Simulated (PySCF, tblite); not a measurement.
C₆H₁₀N₂Si.
Structure used (GFN2-xTB), in Å, numbered top down from 1:
```
atom  x, y, z in Å
C1     4.1643    0.1759    0.6004
C2     2.8499   -0.0269    0.0313
C3     1.7719   -0.2136   -0.4578
C4     0.4473   -0.3981   -1.0212
N5    -0.5752   -0.2697    0.0089
C6    -1.9248   -0.3556   -0.5155
Si7   -3.1616   -0.3199    0.9328
C8    -2.9692    1.3712    1.7092
N9    -2.8304    2.4124    2.1674
H10    4.3537   -0.5658    1.3761
H11    4.2317    1.1715    1.0382
H12    4.9240    0.0785   -0.1750
H13    0.3053    0.3282   -1.8460
H14    0.3692   -1.4080   -1.4444
H15   -0.4433    0.6077    0.5045
H16   -2.0111   -1.3108   -1.0441
H17   -2.1459    0.4310   -1.2599
H18   -2.8189   -1.3005    1.9586
H19   -4.5469   -0.3984    0.4592
```

Method used: PBE0/pcSseg-1 in PySCF (dipole) on a GFN2-xTB geometry, gas phase.

Take the most abundant isotopes and a rigid rotor. The values belong to one conformer with, in the numbering `[CH3:1][C:2]#[C:3][CH2:4][NH:5][CH2:6][SiH2:7][C:8]#[N:9]`, C3–C4–N5–C6 176°, C4–N5–C6–Si7 175°, N5–C6–Si7–C8 65°.

Give the principal moments of inertia and the rotational constants in MHz.

Ia = 211.20, Ib = 1015.96, Ic = 1164.95 u·Å²; 505379 MHz·u·Å²/I gives A = 2393, B = 497.4, C = 433.8 MHz.

Classify the top.

A near-prolate asymmetric top. Ray's parameter κ = (2B − A − C)/(A − C) = -0.935; −1 is the prolate and +1 the oblate limit.

Is it planar, by Δ = Ic − Ia − Ib?

Not planar: Δ = Ic − Ia − Ib = -62.21 u·Å². For a rigid frame Δ = −2 Σ m c², so Σ m c² = 31.10 u·Å² lies off the ab plane: 11.28 from hydrogen and 19.82 from heavier atoms. The atom farthest from that plane is 1.98 Å away.

List the rotational levels J(Ka,Kc) to J = 2 (cm⁻¹).

Above 0(0,0):
J = 1: 1(0,1) 0.0311, 1(1,1) 0.0943, 1(1,0) 0.0964
J = 2: 2(0,2) 0.0931, 2(1,2) 0.1543, 2(1,1) 0.1607, 2(2,1) 0.3503, 2(2,0) 0.3504

Which types of transition are allowed, and where do some lines up to J = 2 fall?

The dipole components are |μa| = 1.30 D, |μb| = 3.20 D, |μc| = 0.22 D. Intensities carry the squares of the components, which stand as 0.16 : 1.00 : 0.00 (a : b : c). Some lines, for components of 0.1 D or more:

```tsv
type	branch	J(Ka,Kc)	MHz	lower level (cm⁻¹)
a	R	1(0,1) ← 0(0,0)	931	0.000
a	R	2(1,2) ← 1(1,1)	1799	0.094
c	Q	2(1,2) ← 2(0,2)	1833	0.093
a	R	2(0,2) ← 1(0,1)	1861	0.031
c	Q	1(1,1) ← 1(0,1)	1895	0.031
b	Q	1(1,0) ← 1(0,1)	1959	0.031
b	Q	2(1,1) ← 2(0,2)	2024	0.093
c	R	1(1,0) ← 0(0,0)	2890	0.000
b	R	2(1,2) ← 1(0,1)	3694	0.031
c	R	2(1,1) ← 1(0,1)	3885	0.031
b	Q	2(2,0) ← 2(1,1)	5688	0.161
b	Q	2(2,1) ← 2(1,2)	5877	0.154
b	R	2(2,1) ← 1(1,0)	7613	0.096
c	R	2(2,0) ← 1(1,0)	7614	0.096
b	R	2(2,0) ← 1(1,1)	7678	0.094
```

Its GFN2-xTB frequencies are all real (lowest 19 cm⁻¹). No vibrational averaging or centrifugal distortion is included, and the geometry carries the error of its method. A rigid rotor knows nothing of inversion at nitrogen or internal rotation, which can split or shift real lines. Quadrupole hyperfine structure (14N) is left out.

Wall times with 19 atoms in the input: PBE0/pcSseg-1 NMR shielding in PySCF, 54 s, on one thread of Arm Neoverse V1. The hosts were shared with other jobs, which can slow a run.
